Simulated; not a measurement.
`[NH2][Al]([NH2])[SiH2][SiH3]` + `O=CO` → `O=CO[SiH2][SiH3]` + `[NH2][AlH][NH2]`  (cleavage of the Si–Al bond)

Isolated molecules relaxed with PBE0-D4/def2-TZVP; ΔE leaves out vibrations. CCSD(T)/CBS is the MP2 limit (def2-TZVPP, def2-QZVPP) plus CCSD(T) − MP2 in def2-TZVPP, frozen cores. This one scheme is used for every species. Functionals use def2-TZVPP. One conformer a species, not always the lowest.

Q: Is it downhill or uphill in electronic energy at CCSD(T)/CBS, and by how much? (Estimate.)

A: Computed: Downhill: ΔE = -58.8 kJ/mol.

Q: What do these levels give: LDA (SPW92), r2SCAN-D4, r2SCANh-D4, B2PLYP, MP2/def2-SVP, CCSD/def2-SVP? (An estimate is asked.)

A: Computed: LDA (SPW92) -40.6, r2SCAN-D4 -51.5, r2SCANh-D4 -51.9, B2PLYP -61.8, MP2/def2-SVP -53.6, CCSD/def2-SVP -49.8 kJ/mol.

Largest T1 diagnostic among the species: 0.016.

Leaving LDA and LC-ωPBE aside and taking each functional with its dispersion term where it has one, the values, not all of them listed here, spread over 31.9 kJ/mol, from BHLYP-D4 to PBE-D4. LDA lies −6.9 kJ/mol from PBE without D4. At CCSD(T), def2-SVP lies +10.0 kJ/mol from the extrapolated value and def2-TZVPP +2.5 kJ/mol.

Wall-clock times of runs on species here (5 to 14 atoms): PBE-D4/def2-TZVPP single point (4 runs), 1.1 to 2.6 s each; CCSD(T)/def2-QZVPP single point (2 runs), 8 to 8.8 min each. They ran on 2 to 4 threads of various AMD EPYC, Arm Neoverse and Intel Xeon processors. The hosts were shared, so the times are rough. The program was a development build.
